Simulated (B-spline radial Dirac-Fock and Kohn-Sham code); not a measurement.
**Scattering functions of Th⁸⁶⁺**

System: the Th⁸⁶⁺ ion, configuration 1s2 2s2.

Method: relativistic Hartree-Fock (Dirac-Fock) wave functions, averaged over the configuration. Computed with an atomic code on a B-spline grid. f₀ is the Fourier transform of the spherical electron density, S the Waller-Hartree incoherent function, and s = sin θ/λ.

```csv
s (Å⁻¹),f₀,S
0,4.000,0.000
0.05,4.000,0.000
0.1,3.999,0.001
0.15,3.999,0.003
0.2,3.998,0.005
0.25,3.996,0.008
0.3,3.995,0.011
0.35,3.993,0.015
0.4,3.990,0.019
0.45,3.988,0.024
0.5,3.985,0.030
0.6,3.978,0.043
0.7,3.971,0.058
0.8,3.962,0.076
0.9,3.952,0.096
1,3.941,0.117
1.1,3.928,0.141
1.2,3.915,0.167
1.4,3.885,0.224
1.6,3.851,0.288
1.8,3.813,0.358
2,3.772,0.434
2.5,3.654,0.640
3,3.519,0.861
3.5,3.372,1.084
4,3.218,1.300
5,2.902,1.681
6,2.601,1.975
```

f₀ starts at the number of electrons, 4. The sum of ⟨r²⟩ over the electrons is 0.008181 bohr².
